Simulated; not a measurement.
Cn, configuration [Rn] 5f14 6d10 7s2 (a chosen configuration; the ground configuration is not known).

Calculated with a radial shooting solver on a logarithmic mesh with Libxc functionals: Dirac Kohn-Sham, XLYP, spin-unpolarised, spherical densities, point nucleus.

Energy parts (hartree):
| part | energy |
|---|---|
| total | -47528.4493 |
| kinetic | 69648.7317 |
| electron-nucleus | -133385.4390 |
| Hartree | 16918.8796 |
| exchange-correlation | -710.6217 |

Orbitals (lengths in bohr, moments of r in powers of bohr):
orbital  occ.  eigenvalue (hartree)       <r^4>
1s1/2       2             -7092.158   6.070e-08
2s1/2       2             -1441.277   7.290e-06
2p1/2       2             -1395.232   3.859e-06
2p3/2       4             -994.2392  0.00001173
3s1/2       2             -385.4616   0.0002646
3p1/2       2             -365.2361   0.0002160
3p3/2       4             -268.2466   0.0004811
3d3/2       4             -240.1758   0.0002893
3d5/2       6             -223.7323   0.0003535
4s1/2       2             -109.7950    0.004989
4p1/2       2             -100.3370    0.004859
4p3/2       4             -72.72488    0.009664
4d3/2       4             -59.08654    0.009152
4d5/2       6             -54.66342     0.01078
4f5/2       6             -36.76371    0.008829
4f7/2       8             -35.46349    0.009525
5s1/2       2             -28.29460     0.07255
5p1/2       2             -24.16523     0.08013
5p3/2       4             -16.27033      0.1585
5d3/2       4             -10.56475      0.2105
5d5/2       6              -9.45697      0.2505
5f5/2       6              -2.74517      0.5559
5f7/2       8              -2.51336      0.6158
6s1/2       2              -5.00190       1.280
6p1/2       2              -3.54421       1.748
6p3/2       4              -1.92007       4.272
6d3/2       4              -0.36591       19.38
6d5/2       6              -0.24966       30.94
7s1/2       2              -0.34634       76.90

The highest occupied level is 6d5/2 at -6.794 eV. Summed over all electrons, <r^2> = 79.01 bohr^2, which gives a Langevin (diamagnetic) susceptibility term of -62.6 x 10^-6 cm^3/mol. The density falls to 0.001 e/bohr^3 at r = 4.33 bohr.

Timing: the run behind this took 0.34 s (wall time) on one thread (processor not recorded).
